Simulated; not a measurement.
Species: Po53+. Configuration: [Ar] 3d10 4s2 4p1 (the NIST ground configuration). Method: scalar-relativistic Kohn-Sham, PBE, spin-unpolarised, spherical densities, point nucleus; computed with a radial shooting solver on a logarithmic mesh with Libxc functionals.

Normalised radial functions P(r) = r R(r), r in bohr:

| r | 3s | 3d | 4p |
|---|---|---|---|
| 0.0022 | 0.7325 | 0.0006 | 0.0328 |
| 0.002797 | 0.8305 | 0.0011 | 0.0482 |
| 0.003556 | 0.9233 | 0.0021 | 0.0707 |
| 0.004521 | 0.9994 | 0.0039 | 0.1031 |
| 0.005701 | 1.0416 | 0.0072 | 0.1474 |
| 0.007247 | 1.0309 | 0.0135 | 0.2107 |
| 0.009213 | 0.9379 | 0.0253 | 0.2964 |
| 0.01162 | 0.7424 | 0.0458 | 0.4036 |
| 0.01477 | 0.4087 | 0.0836 | 0.5389 |
| 0.01878 | -0.0612 | 0.1495 | 0.6898 |
| 0.02387 | -0.6294 | 0.2609 | 0.8324 |
| 0.0301 | -1.1777 | 0.4332 | 0.9198 |
| 0.03827 | -1.5771 | 0.7029 | 0.8929 |
| 0.04865 | -1.5913 | 1.0827 | 0.6719 |
| 0.06135 | -1.0721 | 1.5456 | 0.2309 |
| 0.07799 | 0.0173 | 2.0638 | -0.4122 |
| 0.09915 | 1.3797 | 2.4953 | -1.0402 |
| 0.126 | 2.4730 | 2.6689 | -1.3012 |
| 0.159 | 2.7967 | 2.4661 | -0.8978 |
| 0.2021 | 2.2857 | 1.8897 | 0.1911 |
| 0.2569 | 1.3409 | 1.1463 | 1.4362 |
| 0.324 | 0.5615 | 0.5349 | 2.0495 |
| 0.4118 | 0.1469 | 0.1685 | 1.7349 |
| 0.5236 | 0.0221 | 0.0331 | 0.9147 |
| 0.6656 | 0.0017 | 0.0035 | 0.2866 |
| 0.8394 | 0.0001 | 0.0002 | 0.0517 |
| 1.067 | 0.0000 | 0.0000 | 0.0042 |

3s: eigenvalue -6879.4 eV, 2 radial nodes at r = 0.0183, 0.0777 bohr, <r> = 0.166 bohr, 90 % of the charge inside 0.242 bohr. 3d: eigenvalue -5498.2 eV, 0 radial nodes, <r> = 0.151 bohr, 90 % of the charge inside 0.232 bohr. 4p: eigenvalue -3099.6 eV, 2 radial nodes at r = 0.0673, 0.195 bohr, <r> = 0.338 bohr, 90 % of the charge inside 0.482 bohr.

The calculation behind this needed 0.1 s of wall time on one thread (processor not recorded).
